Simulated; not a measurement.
Values are calculated unless marked as measured or tabulated.
Md+, configuration [Rn] 5f13 6d1 (not the ground configuration). Code: a radial shooting solver on a logarithmic mesh with Libxc functionals. Model: Dirac Kohn-Sham, BLYP, spin-unpolarised, spherical densities, point nucleus; open shells fill j = l - 1/2 first.

Unscreened Slater integrals over Kohn-Sham orbitals (cm^-1). Large and small components are both included. Empty in this configuration: 6d5/2.

\begin{tabular}{lr}
integral & value \\ \hline
F0(6d3/2,6d3/2) & 65594 \\
F2(6d3/2,6d3/2) & 32560 \\
F0(6d3/2,5f7/2) & 85530 \\
F2(6d3/2,5f7/2) & 23011 \\
G3(6d3/2,5f7/2) & 9483.4 \\
G5(6d3/2,5f7/2) & 6946.0 \\
F0(6d3/2,5f5/2) & 85939 \\
F2(6d3/2,5f5/2) & 22167 \\
G1(6d3/2,5f5/2) & 11991 \\
G3(6d3/2,5f5/2) & 8569.5 \\
F0(6d3/2,6p3/2) & 81201 \\
F2(6d3/2,6p3/2) & 34935 \\
G1(6d3/2,6p3/2) & 38100 \\
G3(6d3/2,6p3/2) & 23202 \\
F0(6d3/2,6d5/2) & 62877 \\
F2(6d3/2,6d5/2) & 31068 \\
G2(6d3/2,6d5/2) & 30971 \\
G4(6d3/2,6d5/2) & 19846 \\
F0(5f7/2,5f7/2) & 180880 \\
F2(5f7/2,5f7/2) & 87780 \\
F4(5f7/2,5f7/2) & 56849 \\
F6(5f7/2,5f7/2) & 41602 \\
F0(5f7/2,5f5/2) & 184520 \\
F2(5f7/2,5f5/2) & 89786 \\
F4(5f7/2,5f5/2) & 58229 \\
G2(5f7/2,5f5/2) & 89619 \\
G4(5f7/2,5f5/2) & 58144 \\
G6(5f7/2,5f5/2) & 42585 \\
F0(5f7/2,6p3/2) & 135620 \\
F2(5f7/2,6p3/2) & 56280 \\
G2(5f7/2,6p3/2) & 35417 \\
G4(5f7/2,6p3/2) & 25965 \\
F0(5f7/2,6d5/2) & 79472 \\
F2(5f7/2,6d5/2) & 19611 \\
F4(5f7/2,6d5/2) & 9438.3 \\
G1(5f7/2,6d5/2) & 10696 \\
G3(5f7/2,6d5/2) & 7545.2 \\
G5(5f7/2,6d5/2) & 5544.7 \\
F0(5f5/2,5f5/2) & 188340 \\
F2(5f5/2,5f5/2) & 91998 \\
F4(5f5/2,5f5/2) & 59773 \\
F0(5f5/2,6p3/2) & 137100 \\
F2(5f5/2,6p3/2) & 55673 \\
G2(5f5/2,6p3/2) & 33498 \\
G4(5f5/2,6p3/2) & 24803 \\
F0(5f5/2,6d5/2) & 79798 \\
F2(5f5/2,6d5/2) & 18816 \\
F4(5f5/2,6d5/2) & 8847.1 \\
G1(5f5/2,6d5/2) & 9304.8 \\
G3(5f5/2,6d5/2) & 6751.8 \\
G5(5f5/2,6d5/2) & 5010.8 \\
F0(6p3/2,6p3/2) & 117910 \\
F2(6p3/2,6p3/2) & 63860 \\
F0(6p3/2,6d5/2) & 76100 \\
F2(6p3/2,6d5/2) & 30771 \\
G1(6p3/2,6d5/2) & 31487 \\
G3(6p3/2,6d5/2) & 19207 \\
F0(6d5/2,6d5/2) & 60485 \\
F2(6d5/2,6d5/2) & 29976 \\
F4(6d5/2,6d5/2) & 19189 \\
\end{tabular}

The run behind this took 0.25 s (wall time) on one thread (processor not recorded).
